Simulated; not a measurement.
Results at the PBE0-D4/def2-TZVP geometry: LUMO energy (B3LYP/def2-TZVPP) -0.52 eV; size of the dipole moment (ωB97M-V/def2-TZVPP) 3.02 D; size of the dipole moment (PBE/def2-TZVPP) 2.90 D.

Each molecule was computed in one conformer, which needn't be the lowest.

(1) Which molecule gave them?
A. `C[N]=[W]([OH])(=[N]C)[O]C`
B. `[CH3][W](=[O])([OH])=[S]`
C. `[NH2][W](=[O])([OH])=[S]`
D. `C[N]=[W](=[O])([N](C)C)[N](C)C`

Results:

(1) D. The others give `[NH2][W](=[O])([OH])=[S]`: -2.24, 3.98, 3.95; `C[N]=[W]([OH])(=[N]C)[O]C`: -0.44, 1.32, 1.26; `[CH3][W](=[O])([OH])=[S]`: -2.59, 3.42, 3.29.

B3LYP here is the variant with VWN-RPA as its local correlation; programs differ in this.

Wall times of runs on species here: PBE0-D4/def2-TZVP vibrational analysis (2 runs), 1.7 to 2.4 min each. They ran on 4 threads of Arm Neoverse V1 or Arm Neoverse V2. Shared hosts; development build.
